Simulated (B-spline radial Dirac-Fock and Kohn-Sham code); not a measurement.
# Np: scattering cross sections and density moments

System: atomic neptunium, [Rn] 5f6 6d1 (an excited configuration).

The computed values come from an atomic code on a B-spline grid: configuration-average Dirac-Fock orbitals.

```
Sum of ⟨r⟩                          : 58.58 bohr
Sum of ⟨r²⟩                         : 116.1 bohr²
Sum of ⟨1/r⟩                        : 802.30 per bohr
Langevin diamagnetic susceptibility : -91.9 × 10⁻⁶ cm³/mol
Lamb shielding (α²/3)Σ⟨1/r⟩         : 14240 ppm
```

Coherent scattering is the Thomson cross section weighted by f₀², without anomalous dispersion; incoherent scattering is Klein-Nishina weighted by S. The Lamb formula is the non-relativistic shielding expression. Electron correlation is left out.

```
hν (keV)  coherent (b)  incoherent (b)  incoherent per electron (b)
       1          5497           1.667                       0.0179
       5          3594           10.15                        0.109
  8.0478          2650           14.89                        0.160
      10          2228           17.43                        0.187
 17.4793          1280           24.66                        0.265
      20          1092           26.36                        0.283
     200         30.74           34.64                        0.373
     500         5.721           26.11                        0.281
```

Incoherent scattering overtakes coherent scattering between 20 and 200 keV.
